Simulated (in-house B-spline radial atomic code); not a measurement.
Radial electron density of neutral flerovium, [Rn] 5f14 6d9 7s2 7p2 8s1. Level of theory: Dirac-Hartree-Fock, average of configuration, Fermi nucleus of rms radius 6.10357 fm; calculated with a radial B-spline atomic code at the basis-set limit.

Columns: r (bohr), 4πr²n(r) (electrons per bohr), bar.

```
0.000175    10.87 ##
0.000226    15.49 ###
 0.00029    21.39 ####
0.000373    29.08 #####
0.000479    38.83 #######
0.000616    51.13 ##########
0.000791    66.24 ############
 0.00102    84.74 ################
 0.00131      106 ####################
 0.00168    129.7 ########################
 0.00216    154.8 #############################
 0.00278    179.1 ##################################
 0.00357    198.8 #####################################
 0.00459    210.6 ########################################
  0.0059    211.2 ########################################
 0.00758      201 ######################################
 0.00975    185.1 ###################################
  0.0125      175 #################################
  0.0161    181.6 ##################################
  0.0207    205.7 #######################################
  0.0266    228.9 ###########################################
  0.0342      227 ###########################################
   0.044    202.2 ######################################
  0.0565    194.7 #####################################
  0.0727    223.6 ##########################################
  0.0934    234.2 ############################################
    0.12    190.5 ####################################
   0.154    165.8 ###############################
   0.198    186.2 ###################################
   0.255    156.4 #############################
   0.328    91.94 #################
   0.421    77.54 ###############
   0.542    75.08 ##############
   0.696    51.69 ##########
   0.895     31.5 ######
    1.15    20.32 ####
    1.48    12.35 ##
     1.9    6.619 #
    2.44    3.055 #
    3.14    1.258 
    4.04   0.5558 
    5.19   0.3192 
    6.67   0.2033 
    8.58  0.09988 
      11  0.02976 
    14.2 0.004178 
    18.2 0.000254 
    23.4 4.767e-06
```

On this grid the curve has 4 maxima, near 0.0059, 0.0266, 0.0934, 0.198 bohr.

The 7p1/2 radial function P(r) = rR(r), positive near the nucleus, with its small component Q(r) (sign convention: Q ≈ (P' + κP/r)/2c):

```json
{"r (bohr)": "0.000175", "P": "0.004423", "Q": "0.01077"}
{"r (bohr)": "0.00029", "P": "0.007229", "Q": "0.01475"}
{"r (bohr)": "0.000479", "P": "0.01077", "Q": "0.01963"}
{"r (bohr)": "0.000791", "P": "0.01551", "Q": "0.02552"}
{"r (bohr)": "0.00131", "P": "0.02223", "Q": "0.03233"}
{"r (bohr)": "0.00216", "P": "0.03192", "Q": "0.03931"}
{"r (bohr)": "0.00357", "P": "0.04618", "Q": "0.04485"}
{"r (bohr)": "0.0059", "P": "0.06587", "Q": "0.04559"}
{"r (bohr)": "0.00975", "P": "0.08771", "Q": "0.03659"}
{"r (bohr)": "0.0161", "P": "0.09527", "Q": "0.01441"}
{"r (bohr)": "0.0266", "P": "0.05143", "Q": "-0.01429"}
{"r (bohr)": "0.0565", "P": "-0.1179", "Q": "-0.01651"}
{"r (bohr)": "0.0934", "P": "-0.05727", "Q": "0.01396"}
{"r (bohr)": "0.154", "P": "0.17", "Q": "0.008585"}
{"r (bohr)": "0.255", "P": "-0.05053", "Q": "-0.01329"}
{"r (bohr)": "0.421", "P": "-0.1895", "Q": "0.004646"}
{"r (bohr)": "0.696", "P": "0.3438", "Q": "0.004688"}
{"r (bohr)": "1.15", "P": "-0.03488", "Q": "-0.005501"}
{"r (bohr)": "1.9", "P": "-0.702", "Q": "-0.002308"}
{"r (bohr)": "3.14", "P": "-0.5254", "Q": "0.0004329"}
{"r (bohr)": "5.19", "P": "-0.1253", "Q": "0.000271"}
{"r (bohr)": "8.58", "P": "-0.008143", "Q": "1.998e-05"}
```

Time and hardware: the calculation behind this took 1.9 s on one thread (processor not recorded).
